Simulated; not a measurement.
All-electron atom: No II in [Rn] 5f13 7s1 7p1 (not the ground configuration). Calculated with a radial shooting solver on a logarithmic mesh with Libxc functionals: scalar-relativistic Kohn-Sham, PBEsol, spin-polarised, spherical densities, finite nucleus; open shells are filled with parallel spins first (spin-orbit coupling, left out, can overturn this in heavy ions); Fermi nuclear charge, rms radius 5.9 fm (estimated from 0.836 A^(1/3) + 0.57 fm).

Normalised radial functions P(r) = r R(r), r in bohr:

```
   r/bohr * 6p down, o 7s down (the largest magnitude, 0.957, reaches the edge; | marks zero, & curves that meet)
0.0008021                             *o
 0.001105                             *o
 0.001533                             *o
 0.002129                             *o
 0.002931                             |&
 0.004069                             |*o
 0.005604                             |&
 0.007779                             |o*
  0.01071                             o  *
  0.01487                            o|   *
  0.02065                           o |    *
  0.02843                           o |    *
  0.03947                           o |  *
  0.05435                            *o
  0.07545                       *     |  o
   0.1039                      *      |  o
   0.1442                            o*
   0.2002                         o   |       *
   0.2757                           o |      *
   0.3828                      *      |    o
   0.5271               *             |   o
   0.7318                        o    *
    1.008                    o        |                   *
    1.399                            o|                          *
    1.942                             |            o     *
    2.674                             |       *          o
    3.713                             | *            o
    5.113                             *      o
    7.097                             * o
    9.774                             &
    13.57                             &
```

6p down: eigenvalue -38.746 eV, 4 radial nodes at r = 0.0517, 0.147, 0.332, 0.733 bohr, <r> = 1.52 bohr, 90 % of the charge inside 2.19 bohr. 7s down (empty): eigenvalue -11.543 eV, 6 radial nodes at r = 0.0126, 0.0532, 0.137, 0.298, 0.620, 1.42 bohr, <r> = 3.10 bohr, 90 % of the charge inside 4.45 bohr.

Cost: the calculation behind this took 0.4 s (wall time) on one thread (processor not recorded).
